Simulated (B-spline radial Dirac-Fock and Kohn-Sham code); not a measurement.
## Form factor and incoherent scattering function of Nb

System: neutral niobium, configuration [Kr] 4d4 5p1 (an excited configuration).

Method: relativistic Hartree-Fock (Dirac-Fock) wave functions, averaged over the configuration. Computed with a radial finite-basis atomic code. f₀ is the Fourier transform of the spherical electron density, S the Waller-Hartree incoherent function, and s = sin θ/λ. The electron scattering factor follows from the Mott-Bethe formula f_e = 0.023934 Å⁻¹·(Z − f₀)/s².

```tsv
s (Å⁻¹)	f₀	S	f_e (Å)
0	41.000	0.000	–
0.05	39.758	1.632	11.887
0.07	38.868	2.525	10.413
0.08	38.399	2.960	9.728
0.1	37.436	3.826	8.531
0.13	35.945	5.111	7.159
0.16	34.414	6.334	6.157
0.21	31.865	8.214	4.958
0.26	29.461	9.957	4.086
0.32	26.895	11.925	3.297
0.4	24.070	14.335	2.532
0.51	21.097	17.158	1.831
0.63	18.576	19.588	1.352
0.79	15.714	22.157	0.970
0.99	12.580	24.842	0.694
1.25	9.445	27.735	0.483
1.56	7.193	30.408	0.332
1.96	5.780	32.870	0.219
2.45	4.802	34.918	0.144
3.07	3.735	36.659	0.095
3.85	2.624	38.022	0.062
4.82	1.789	38.963	0.040
6.04	1.321	39.613	0.026
```

f₀ starts at the number of electrons, 41, and has fallen to half at s ≈ 0.54 Å⁻¹. The sum of ⟨r²⟩ over the electrons is 80.73 bohr². It fixes the forward electron scattering factor, f_e(0) = (a₀/3)Σ⟨r²⟩ = 14.241 Å.
